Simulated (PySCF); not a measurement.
As (SMILES [As+]), charge +1, triplet; M06/STO-3G run with PySCF.

A correct input:

The PySCF input:
```python
from pyscf import gto, scf, dft

mol = gto.Mole()
mol.atom = '''
    As    0.00000000    0.00000000    0.00000000
'''
mol.basis = 'sto-3g'
mol.charge = 1
mol.spin = 2
mol.verbose = 4
mol.build()

mf = dft.UKS(mol)
mf.xc = 'm06'
mf.kernel()
mf.analyze()
```

It converges to -2210.18029 Eh.

Edit:
```diff
-mf = dft.UKS(mol)
+mf = dft.RKS(mol)
 mf.xc = 'm06'
```

Q: What happens when this is run?

A: A restricted method was typed for an open shell. With `mol.spin = 2`, PySCF's `dft.RKS` switches to restricted open-shell Kohn–Sham (ROKS), so the state is still the triplet. The run ends without an error and gives nearly the same energy, 5.8 µEh from the correct input's -2210.18029 Eh.

Edit:
```diff
 mf.xc = 'm06'
+mf.disp = 'd3-bj'
 mf.kernel()
```

Q: What does the program do after this edit?

A: The dispersion key is misspelt. The program stops before any SCF cycle: `ValueError: Unknown dispersion version d3-bj.`.
